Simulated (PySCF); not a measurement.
**Continuum solvent and chemical shifts**

Cartesian coordinates in Å; atom numbers follow the order of the lines, from 1:
```xyz
20

O     2.613   -0.174   -0.982
C     1.693   -1.016   -0.341
C     0.535   -0.249    0.274
C    -0.666   -1.081    0.750
C    -1.718    0.019    1.013
C    -1.637    0.191   -0.520
C    -1.425   -1.337   -0.574
C    -0.211    0.693   -0.700
F    -0.082    2.012   -0.318
H     2.883    0.506   -0.357
H     1.326   -1.712   -1.111
H     2.174   -1.639    0.440
H     0.922    0.374    1.100
H    -0.467   -1.883    1.475
H    -1.432    0.876    1.642
H    -2.686   -0.390    1.338
H    -2.416    0.700   -1.103
H    -2.363   -1.890   -0.423
H    -0.879   -1.764   -1.431
H     0.157    0.614   -1.736
```

GIAO PBE0/pcSseg-1 in PySCF 2.14.0 with density-fitted response routines on one PBE0-D3(BJ)/def2-SVP conformer, non-relativistic, equivalent nuclei averaged. Solvents enter as an IEF-PCM continuum (cyclohexane with ε = 2.0, chloroform with ε = 4.7) around the gas-phase geometry. Shifts are referred to TMS, CFCl3 computed in the same medium.

Gas phase, δ in ppm: C8 96.0, C2 65.5, C3 55.4, C6 46.2, C4 40.6, C5 39.5, C7 36.9, F9 -198.0, H20 5.01, H12 4.04, H11 3.17, H17 2.46, H14 1.94, H16 1.72. Dipole moment 2.15 D.

Question: How does each δ change in the continuum?

Answer: 
```
atoms                         environment  Δδ, cyclohexane  Δδ, chloroform
   C8                  sp3 CH bonded to F             +1.0            +1.7
   C2                 sp3 CH2 bonded to O             +0.3            +0.5
   C3                    sp3 CH in a ring             +0.3            +0.5
   C6                    sp3 CH in a ring             +0.4            +0.7
   C4                    sp3 CH in a ring             +0.5            +0.8
   C5                   sp3 CH2 in a ring             +0.1            +0.2
   C7                   sp3 CH2 in a ring             +0.3            +0.6
   F9           fluorine on an sp3 carbon             -1.6            -2.9
  H20   hydrogen on an sp3 CH bonded to F            +0.03           +0.04
  H12  hydrogen on an sp3 CH2 bonded to O            +0.03           +0.06
  H11  hydrogen on an sp3 CH2 bonded to O            +0.04           +0.07
  H17     hydrogen on an sp3 CH in a ring            +0.04           +0.05
  H14     hydrogen on an sp3 CH in a ring            +0.05           +0.09
  H16    hydrogen on an sp3 CH2 in a ring            +0.05           +0.09
```

Changes are relative to the gas phase. The dipole moment becomes 2.36 D in cyclohexane, 2.54 D in chloroform.

Question: Which nuclei move most (in ppm), and what does the model miss?

Answer: F9 (fluorine on an sp3 carbon, -2.9 ppm) in chloroform. A continuum only polarises the solute; specific hydrogen bonds, the anisotropy of aromatic solvents and changes of geometry or conformer are outside it.

Time and hardware: 3 timed runs behind this (PBE0/pcSseg-1 NMR shielding; inputs of 20 atoms) took 30 to 57 s of wall time each, on one thread of Arm Neoverse V2 (where recorded). Some hosts were shared with other jobs.
